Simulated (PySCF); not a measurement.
**J couplings in Cu(NH3)(CF3)**

Geometry:
```tsv
atom	x (Å)	y (Å)	z (Å)
Cu1	0.011	-0.020	0.040
N2	0.011	-0.048	2.004
H3	-0.766	0.490	2.392
H4	0.868	0.350	2.392
H5	-0.071	-0.995	2.378
C6	0.017	0.026	-1.893
F7	-1.065	-0.561	-2.473
F8	1.087	-0.597	-2.459
F9	0.041	1.287	-2.407
```

Indirect spin–spin couplings were computed at PBE/pcJ-1 (pcSseg-1 on Cu) (PySCF) on a PBE0-D3(BJ)/def2-SVP structure, for the isolated molecule, without vibrational or relativistic corrections. Couplings are averaged over pairs made equivalent by symmetry, fast rotation or ring inversion, so a value needn't be that of the named pair in this geometry, while other rotamers aren't included; one pair stands for each set, and the list holds those of at least 1.5 Hz over up to four bonds. One-bond C–F couplings come out tens of Hz too large with common functionals.

Isotopes: 13C, 19F, 15N, 1H.

| pair | bonds | J (Hz) |
| --- | --- | --- |
| N2, H3 | 1 | -62.6 |
| C6, F7 | 1 | -451.4 |
| N2, C6 | 2 | ? |
| H3, H4 | 2 | -9.4 |
| F7, F8 | 2 | -9.9 |
| N2, F7 | 3 | ? |

Question: Estimate the withheld couplings, with signs.

Answer: 
- 2J(N2,C6) = -22.9 Hz (angle at Cu1 179°)
- 3J(N2,F7) = -7.6 Hz

The PBE/pcJ-1 Cu:pcSseg-1 indirect spin-spin coupling run behind this (9 atoms in its input) took 86 s of wall time on one thread of Intel Xeon at 2.5 GHz, with a peak memory of 0.77 GiB. The host was shared with other jobs, which can slow a run.
